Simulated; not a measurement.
Start from `BC(=O)CO` and change one atom or group to get `BC=O`.

PBE0-D4/def2-TZVP geometries, multiplicity 1. Each molecule was computed in one conformer, which needn't be the lowest. `BC(=O)CO` holds a close contact that its SMILES doesn't draw: O···B 1.73 Å.

```json
{"property": "zero-point energy (PBE0-D4/def2-TZVP) / kJ/mol", "`BC(=O)CO`": "192.9"}
{"property": "ideal-gas entropy at 298 K and 1 bar (rigid rotor, harmonic PBE0-D4/def2-TZVP) / J/(mol·K)", "`BC(=O)CO`": "302"}
{"property": "HOMO energy (PBE/def2-TZVPP) / eV", "`BC(=O)CO`": "-5.14"}
{"property": "LUMO energy (PBE/def2-TZVPP) / eV", "`BC(=O)CO`": "-1.84"}
{"property": "LUMO energy (PBE0/def2-TZVPP) / eV", "`BC(=O)CO`": "-0.80"}
{"property": "HOMO energy (PBE0/def2-TZVPP) / eV", "`BC(=O)CO`": "-6.62"}
```

Problem. What does the change do to each property? (An estimate is asked.)

Solution. The calculation gave: 
```tsv
property	`BC=O`	shift
zero-point energy (PBE0-D4/def2-TZVP) / kJ/mol	100.1	-92.8
ideal-gas entropy at 298 K and 1 bar (rigid rotor, harmonic PBE0-D4/def2-TZVP) / J/(mol·K)	268	-34
HOMO energy (PBE/def2-TZVPP) / eV	-6.42	-1.28
LUMO energy (PBE/def2-TZVPP) / eV	-2.72	-0.88
LUMO energy (PBE0/def2-TZVPP) / eV	-1.48	-0.68
HOMO energy (PBE0/def2-TZVPP) / eV	-7.80	-1.18
```

With PBE0 the HOMO falls by 1.18 eV and the LUMO falls by 0.68 eV, so the gap widens by about 0.50 eV. PBE moves the HOMO by -1.28 eV and ωB97M-V by -1.16 eV. The zero-point energy changes by -92.8 kJ/mol with -12 modes.

Positive LUMOs are unbound, so they and the gaps depend on the basis.

Wall times of runs on species here (6 to 10 atoms): PBE0-D4/def2-TZVPP single point (2 runs), 1.1 to 3.9 s each; B97M-V/def2-TZVPP single point (2 runs), 4 to 15 s each; wB97M-V/def2-TZVPP single point (2 runs), 4.1 to 17 s each; PBE0-D4/def2-TZVP relaxation (2 runs), 17 to 45 s each; PBE0-D4/def2-TZVP vibrational analysis (2 runs), 29 s to 3.2 min each. They ran on 2 threads of Arm Neoverse V1. The hosts were shared, and the program was a development build.
